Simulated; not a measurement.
Relaxations of different proposals for one formula. GeSe3. Multiplicity 1 throughout.

Calculation: PBE-D3(BJ)/def2-TZVP, restricted.

```csv
,start,first stationary point,final structure,point group,ΔE (kcal/mol)
A,"planar ring, atoms in the order Se-Se-Se-Ge",minimum,"network as at the start; planar, 4 bonds (1 Ge with 2 neighbours, 3 Se with 2 neighbours) [Ge]1[Se][Se][Se]1",C2v,0.0
B,"tetrahedron, atoms in the order Se-Ge-Se-Se",minimum,"three-dimensional, 5 bonds (1 Ge with 3 neighbours, 2 Se with 2 neighbours, 1 Se with 3 neighbours)",Cs,1.9
C,"zigzag chain, atoms in the order Se-Se-Ge-Se",very flat minimum,network as at the start; a trans-bent chain Se–Se–Ge–Se,Cs,32.5
D,"rhombus, atoms in the order Se-Ge-Se-Se",minimum,"planar, 4 bonds (1 Ge with 2 neighbours, 3 Se with 2 neighbours) [Ge]1[Se][Se][Se]1",C2v,0.0
E,"zigzag chain, atoms in the order Se-Se-Se-Ge",very flat minimum,network as at the start; a trans-bent chain Se–Se–Se–Ge,Cs,42.9
F,"centred triangle, atoms in the order Se-Se-Se-Ge",first-order saddle (C2v; mode on Ge/Se),"three-dimensional, 5 bonds (1 Ge with 3 neighbours, 2 Se with 2 neighbours, 1 Se with 3 neighbours)",Cs,1.9
G,"planar ring, atoms in the order Se-Se-Ge-Se",minimum,"network as at the start; planar, 4 bonds (1 Ge with 2 neighbours, 3 Se with 2 neighbours) [Ge]1[Se][Se][Se]1",C2v,0.0
H,"rhombus, atoms in the order Se-Se-Se-Ge",minimum,"planar, 4 bonds (1 Ge with 2 neighbours, 3 Se with 2 neighbours) [Ge]1[Se][Se][Se]1",C2v,0.0
```

A symmetric start tends to keep its symmetry and may stop on a saddle point; such points were followed down their imaginary modes. ΔE is the electronic energy of the final structure above the lowest one found. Bonds are judged by distance (1.2 times the sum of covalent radii, 1.32 for bridging hydrogen, 1.5 where pieces are held stiffly; atoms across a flat four-ring of two O, N, S or halogen bridges, and doubly bridged s-block atoms, are not joined). An optimiser finds the nearest stationary point, so a lower structure may exist.
The multiplicity was held at 1; other spin states were not compared, and one may lie lower.
